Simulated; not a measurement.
`CO[SiH](F)S` + `N[SiH2]F` → `F[SiH2][SiH](F)S` + `CON`  (formal exchange of groups at the Si–O bond)

Gas-phase electronic energies from the program, PBE0-D4/def2-TZVP geometries. CBS: MP2 limit from def2 TZ/QZ plus the TZ coupled-cluster correction, frozen cores. This one scheme is used for every species. DFT in def2-TZVPP. Each species was taken in one conformer, which may not be the lowest.

`CO[SiH](F)S`:

Z-matrix (Å, degrees):
```
C
O 1 1.415
H 1 1.094 2 111.2
H 1 1.090 2 107.9 3 119.4
H 1 1.095 2 111.2 3 -121.6
Si 2 1.623 1 124.4 3 59.9
S 6 2.109 2 108.5 1 -172.8
F 6 1.597 2 107.9 1 -51.2
H 6 1.477 2 113.7 1 66.3
H 7 1.345 6 92.9 2 42.9
```

`N[SiH2]F`:

Z-matrix (Å, degrees):
```
Si
F 1 1.605
N 1 1.696 2 114.6
H 1 1.479 2 105.8 3 -119.3
H 1 1.479 2 105.8 3 119.3
H 3 1.006 1 122.0 2 77.5
H 3 1.006 1 122.0 2 -77.5
```

`F[SiH2][SiH](F)S`:

```xyz
9

F    -1.468   -1.101    1.060
Si   -0.813    0.367    1.010
Si    0.940    0.268   -0.549
F     2.269   -0.257    0.176
S     0.326   -1.004   -2.129
H    -1.856    1.322    0.554
H    -0.371    0.717    2.383
H     1.271    1.566   -1.186
H    -0.298   -1.878   -1.319
```

`CON`:

Z-matrix (Å, degrees):
```
C
O 1 1.406
H 1 1.095 2 111.5
H 1 1.095 2 111.5 3 121.8
H 1 1.092 2 106.0 3 -119.1
N 2 1.417 1 108.7 3 -60.9
H 6 1.017 2 104.6 1 124.4
H 6 1.017 2 104.6 1 -124.4
```

```tsv
level	ΔE (kcal/mol)	difference from CCSD(T)/CBS
B97M-V	96.7	-3.6
ωB97X-V	96.0	-4.3
ωB97M-V	99.4	-0.9
PBE-QIDH	100.2	-0.1
BLYP	92.0	-8.3
r2SCANh	98.2	-2.1
BHLYP	101.8	1.5
CAM-B3LYP	99.4	-0.9
CCSD(T)/def2-SVP	92.4	-7.9
CCSD/def2-TZVPP	100.6	0.3
CCSD(T)/CBS	100.3	0
```

Largest T1 diagnostic among the species: 0.012.

From r2SCAN to r2SCAN0 (25 % exact exchange), in def2-TZVPP and without D4, ΔE moves by +2.8 kcal/mol. Leaving LDA and LC-ωPBE aside and taking each functional with its dispersion term where it has one, the values, not all of them listed here, spread over 13.6 kcal/mol, from revPBE-D4 to BHLYP-D4. LDA lies +4.1 kcal/mol from PBE without D4.

CCSD(T)/CBS has its own doubt, a few kJ/mol and more with outer-core shells, so smaller differences from it don't rank the levels.

Wall-clock times of runs on species here (7 to 10 atoms): revPBE-D4/def2-TZVPP single point (4 runs), 1.4 to 2.4 s each; LC-wPBE/def2-TZVPP single point (2 runs), 2 to 2.9 s each; BHLYP-D4/def2-TZVPP single point (4 runs), 1.8 to 3.6 s each; B97M-V/def2-TZVPP single point (4 runs), 4.5 to 9.5 s each; PBE0-D4/def2-TZVP relaxation (4 runs), 11 to 60 s each; PBE0-D4/def2-TZVP vibrational analysis (4 runs), 43 s to 2.4 min each. They ran on 2 to 4 threads of various AMD EPYC, Arm Neoverse and Intel Xeon processors (where recorded). Some hosts were shared with other jobs. The program was a development build.
